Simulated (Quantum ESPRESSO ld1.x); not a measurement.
Results of a calculation; reference values are marked as such.
Question: The aim is the francium ion Fr3+ in [Hg] 6p4. This ld1.x (Quantum ESPRESSO 7.5) run was made with `OMP_NUM_THREADS=1 ld1.x < ld1.in > ld1.out`. Can the result be used? Name any fault.

```
 &input
    zed=87.0,
    iswitch=1,
    rel=1,
    dft='PBESOL',
    config='[Hg] 6p4',
    verbosity='high',
    xmin=-1.0,
    prefix='ld1',
    max_out_wfc=37,
    file_charge='ld1.rho',
 /
```

Output (excerpt):

```
     Program LD1 v.7.5 starts

 %%%%%%%%%%%%%%%%%%%%%%%%%%%%%%%%%%%%%%%%%%%%%%%%%%%%%%%%%%%%%%%%%%%%%%%%%%%%%%
     Error in routine ld1_readin (1):
     wrong xmin
 %%%%%%%%%%%%%%%%%%%%%%%%%%%%%%%%%%%%%%%%%%%%%%%%%%%%%%%%%%%%%%%%%%%%%%%%%%%%%%

     stopping ...
```

Answer: No (refused). The line at issue: xmin=-1.0. The program stops in ld1_readin with "wrong xmin": xmin is refused above -2. The sound input gives -24250.295 hartree.
